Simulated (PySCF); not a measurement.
Ga(H)2(F)(SH2) (FGaH4S), SMILES S.[F][GaH2] (of its parts, which are bonded in the computed structure), neutral, multiplicity 1. Atoms are numbered in the order given.

```xyz
7

Ga     0.7938     0.2518    -0.2312
H      1.7440     0.1828     1.0193
H      0.9905    -0.2150    -1.7220
F     -0.4577     1.5677    -0.0818
S     -1.2437    -1.2780     0.5499
H     -1.6433     0.0398     0.5332
H     -1.6808    -1.4730    -0.7262
```

Geometry: PBE-D3(BJ)/def2-SVP.

All values below come from PBE0/pcSseg-1 in PySCF.

GIAO shieldings, no solvent; atoms listed in one row are averaged. δ = σ(ref) − σ: ¹H against TMS (σ = 31.56 ppm); ¹⁹F against CFCl3 (σ = 167.2 ppm); ³³S against H2S (σ = 716.7 ppm), references at their B3LYP-D3(BJ)/def2-TZVP geometries, non-relativistic.

Computed chemical shifts:
| nucleus | atoms | count | δ (ppm) |
|---|---|---|---|
| ¹H | H2, H3 | 2 | 5.47 |
| ¹H | H6 | 1 | 5.36 |
| ¹H | H7 | 1 | 3.03 |
| ¹⁹F | F4 | 1 | -152.6 |
| ³³S | S5 | 1 | 78.7 |
